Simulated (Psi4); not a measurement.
Here is a job for Psi4.
```
memory 2 GB

molecule mol {
0 2
  C    -0.004878   -0.077144    0.263949
  C     0.198556   -0.718365   -0.916368
  C    -0.063830    0.736041   -0.991915
  C    -0.103072   -0.069384    1.602210
  H     0.400798   -1.598282   -1.472232
  H     0.748833    1.416627   -1.231052
  H    -1.023224    1.090278   -1.359183
  H     0.022160   -0.973491    2.172999
  H    -0.309221    0.837978    2.142213
}

set basis sto-3g
set reference uhf

energy('scf')
print_variables()
```

Question: Give the dipole moment at the level Psi4 1.11 with HF/STO-3G.

Answer: 0.30 D

Question: Predict the total energy from HF/STO-3G.

Answer: -152.3832 Eh

Question: Estimate the <S^2> that HF/STO-3G returns for this input.

Answer: 1.033

These values belong to the state on which the SCF converged, which isn't shown to be the lowest.
